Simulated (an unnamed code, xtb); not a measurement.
One start relaxed at several levels (xtb for GFN2-xTB, else the unnamed code in def2-TZVP; the unnamed code runs restricted): C2H4Ge2, drawn as [H][Ge@SP3]1=[CH][Ge@H]1[CH].

```xyz
8

C     -0.5602     1.3249    -1.8017
C      0.7704    -1.1379    -0.0168
Ge    -0.4269    -0.8553     1.2885
Ge     0.5019     0.7492    -0.3024
H     -1.6606     1.1717    -1.6277
H      1.3405    -1.9938    -0.4096
H     -1.3852    -0.9896     2.4476
H      1.4201     1.7308     0.4220
```
Charge 0, spin multiplicity 1.

Bonds are judged by distance (1.2 times the sum of covalent radii, 1.32 for bridging hydrogen, 1.5 where pieces are held stiffly; atoms across a flat four-ring of two O, N, S or halogen bridges, and doubly bridged s-block atoms, are not joined).

```csv
level,first stationary point,lowering from it (kcal/mol),final structure,point group,C–C bonds (Å),C–Ge bonds (Å),Ge–Ge bonds (Å),lowest mode (cm⁻¹),"rough cost (core-s, shared machine)"
GFN2-xTB,minimum,0.0,"lost C–Ge, Ge–Ge; formed C–C (bonds: 1 C–C, 2 C–Ge, 2 C–H, 2 Ge–H)",C1,1.341,1.998 to 1.999,-,74,-
PBE,minimum,0.0,"formed C–Ge (bonds: 4 C–Ge, 2 C–H, 1 Ge–Ge, 2 Ge–H)",C2h,-,1.888,2.528,58,400
B3LYP (VWN5),minimum,0.0,[CH]1[C@@H]2[GeH][Ge@H]12,C1,1.344,1.920 to 2.254,2.528,173,1000
```

GFN2-xTB: Another start of this set ends 9.67 kcal/mol lower at this level (bonds 1 C–C, 2 C–Ge, 2 C–H, 1 Ge–Ge, 4 Ge–H; C2v).
PBE: Another start of this set ends 57.8 kcal/mol lower at this level ([CH3][Ge]1=[Ge]=[CH]1; Cs).
B3LYP (VWN5): Another start of this set ends 20.2 kcal/mol lower at this level ([CH3][Ge]1=[Ge]=[CH]1; Cs).
B3LYP (VWN5): The multiplicity was held at 1; other spin states were not compared, and one may lie lower.
